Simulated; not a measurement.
Reactions of `OC(F)([SiH3])[SiH3]`.

Isolated molecules relaxed with PBE0-D4/def2-TZVP; ΔE leaves out vibrations. CCSD(T)/CBS is the MP2 limit (def2-TZVPP, def2-QZVPP) plus CCSD(T) − MP2 in def2-TZVPP, frozen cores. This one scheme is used for every species. Functionals use def2-TZVPP. def2 core potentials past Kr. For In, Se outer-core shells are correlated without core-valence functions, which leaves a few kJ/mol of doubt a bond. Scalar relativity is left out up to krypton. Each species was taken in one conformer, which may not be the lowest.

| reaction | ωB97M-V (eV) | PBE-D4 (eV) | HF/CBS(def2) (eV) | r2SCAN-D4 (eV) | CCSD(T)/CBS(def2) (eV) |
| --- | --- | --- | --- | --- | --- |
| `OC(F)([SiH3])[SiH3]` + `C[Se]BF` → `C[Se]B[SiH3]` + `OC(F)(F)[SiH3]` | 1.28 | 1.17 | 1.23 | 1.20 | 1.27 |
| `OC(F)([SiH3])[SiH3]` + `[CH3][AlH][SiH3]` → `[SiH3][CH2][AlH][SiH3]` + `OC(F)[SiH3]` | -0.33 | -0.27 | -0.49 | -0.31 | -0.36 |
| `OC(F)([SiH3])[SiH3]` + H₂ → `OC([SiH3])[SiH3]` + H–F | -0.84 | -0.77 | -1.00 | -0.77 | -0.97 |
| `OC(F)([SiH3])[SiH3]` + `C[O][In]([OH])[SH]` → `C[O][In]([SH])[O][SiH3]` + `OC(F)[SiH3]` | -1.31 | -1.11 | -1.73 | -1.28 | -1.36 |
| `OC(F)([SiH3])[SiH3]` → `CO[SiH](F)[SiH3]` | -3.31 | -3.19 | -3.75 | -3.38 | -3.47 |
| `OC(F)([SiH3])[SiH3]` → `O[SiH2]C[SiH2]F` | -4.33 | -4.00 | -4.65 | -4.32 | -4.48 |
| `OC(F)([SiH3])[SiH3]` → `FCO[SiH2][SiH3]` | -1.30 | -1.30 | -1.64 | -1.38 | -1.38 |
| `OC(F)([SiH3])[SiH3]` + `CC(C)C` → `CC(C)(C)[SiH3]` + `OC(F)[SiH3]` | -0.10 | -0.06 | -0.11 | -0.07 | -0.12 |
| `OC(F)([SiH3])[SiH3]` + `[OH][In]([F])[O][SiH3]` → `[F][In]([O][SiH3])[O][SiH3]` + `OC(F)[SiH3]` | -1.22 | -1.02 | -1.65 | -1.19 | -1.29 |
| `OC(F)([SiH3])[SiH3]` + `N=C(F)O[SiH3]` → `N=C([SiH3])O[SiH3]` + `OC(F)(F)[SiH3]` | -0.56 | -0.50 | -0.62 | -0.53 | -0.59 |

Largest T1 diagnostic: 0.017, for `[OH][In]([F])[O][SiH3]`.

Wall times of runs on species here (2 to 14 atoms): CCSD(T)/def2-QZVPP single point (2 runs), 0.15 to 0.75 s each on 2 threads; PBE0-D4/def2-TZVP vibrational analysis (13 runs), 0.15 s to 3.4 min each on 2 to 4 threads, plus one NVIDIA H100 GPU for one of the runs. They ran on various AMD EPYC, Arm Neoverse and Intel Xeon processors (where recorded). Some hosts and some GPUs were shared, so the times are rough. The program was a development build.
